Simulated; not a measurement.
All-electron atom: At VI in [Hg] (the NIST ground configuration). All-electron calculation, scalar-relativistic Kohn-Sham, exchange-only LDA, spin-polarised, spherical densities, point nucleus. Program: a radial shooting solver on a logarithmic mesh with Libxc functionals.

Normalised radial functions P(r) = r R(r), r in bohr:

| r | 5s | 5p | 5d |
|---|---|---|---|
| 0.001414 | 0.1386 | 0.0063 | 0.0000 |
| 0.001886 | 0.1652 | 0.0100 | 0.0001 |
| 0.002515 | 0.1934 | 0.0159 | 0.0002 |
| 0.003382 | 0.2213 | 0.0254 | 0.0004 |
| 0.004511 | 0.2429 | 0.0400 | 0.0008 |
| 0.006016 | 0.2520 | 0.0620 | 0.0018 |
| 0.008088 | 0.2379 | 0.0956 | 0.0038 |
| 0.01079 | 0.1892 | 0.1416 | 0.0080 |
| 0.01439 | 0.0952 | 0.2013 | 0.0165 |
| 0.01919 | -0.0454 | 0.2696 | 0.0331 |
| 0.0258 | -0.2172 | 0.3311 | 0.0646 |
| 0.03441 | -0.3540 | 0.3481 | 0.1171 |
| 0.0459 | -0.3707 | 0.2748 | 0.1966 |
| 0.06171 | -0.1774 | 0.0677 | 0.2988 |
| 0.0823 | 0.1906 | -0.2298 | 0.3820 |
| 0.1098 | 0.5117 | -0.4658 | 0.3751 |
| 0.1464 | 0.4419 | -0.4036 | 0.1965 |
| 0.1968 | -0.1455 | 0.0678 | -0.1644 |
| 0.2625 | -0.7281 | 0.6027 | -0.5040 |
| 0.3502 | -0.5832 | 0.6292 | -0.5314 |
| 0.4708 | 0.3752 | -0.0816 | -0.0866 |
| 0.6279 | 1.2318 | -0.9457 | 0.5777 |
| 0.8375 | 1.2852 | -1.2621 | 1.0332 |
| 1.117 | 0.7498 | -0.9330 | 1.0318 |
| 1.502 | 0.2477 | -0.4148 | 0.6876 |
| 2.003 | 0.0462 | -0.1124 | 0.3160 |
| 2.672 | 0.0041 | -0.0163 | 0.0925 |
| 3.592 | 0.0001 | -0.0010 | 0.0142 |
| 4.791 | 0.0000 | 0.0000 | 0.0010 |

5s: eigenvalue -239.68 eV, 4 radial nodes at r = 0.0176, 0.0716, 0.185, 0.425 bohr, <r> = 0.787 bohr, 90 % of the charge inside 1.12 bohr. 5p: eigenvalue -169.72 eV, 3 radial nodes at r = 0.0662, 0.190, 0.459 bohr, <r> = 0.893 bohr, 90 % of the charge inside 1.28 bohr. 5d: eigenvalue -92.029 eV, 2 radial nodes at r = 0.174, 0.490 bohr, <r> = 1.10 bohr, 90 % of the charge inside 1.63 bohr.

The run behind this took 0.32 s (wall time) on one thread (processor not recorded).
